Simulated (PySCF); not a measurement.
**Ionisation energy of Sg⁷⁶⁺ by level of theory**

Sg⁷⁶⁺ [Ar] 3d10 4s2 (1S) → Sg⁷⁷⁺ [Ar] 3d10 4s1 (2S), as a difference of total energies. Computed with PySCF 2.14 in an uncontracted even-tempered set (17 s from 15 bohr⁻², ratio 2.5; 14 p from 20 bohr⁻², ratio 2.5; 7 d from 35 bohr⁻², ratio 2.5; 4 f from 85 bohr⁻², ratio 2.7; 4 g from 130 bohr⁻², ratio 2.7), with scalar relativity by spin-free X2C-1e. Correlated levels: outer shells: [Ne] frozen; virtual orbitals above 40 to 60 times the deepest correlated orbital energy dropped. The calculations carry no spin-orbit coupling.

```csv
method,ionisation energy (eV)
UHF,6837.2
LDA,6850.1
PBE,6852.8
PBE0,6849.2
r2SCAN,6842.6
B97-3,6847.5
TPSSh,6847.6
MP2 (outer shells),6840.1
SCS-MP2 (outer shells),6840.0
```

Question: How much does correlation contribute at MP2 (outer shells)?

Answer: 6840.1 − (6837.2) = 2.9 eV, measured against UHF.

Breit and QED terms and the two-electron picture change are absent.

For comparison: 6840 ± 110 eV (theoretical estimate listed by NIST; NIST Atomic Spectra Database, ionization energies).
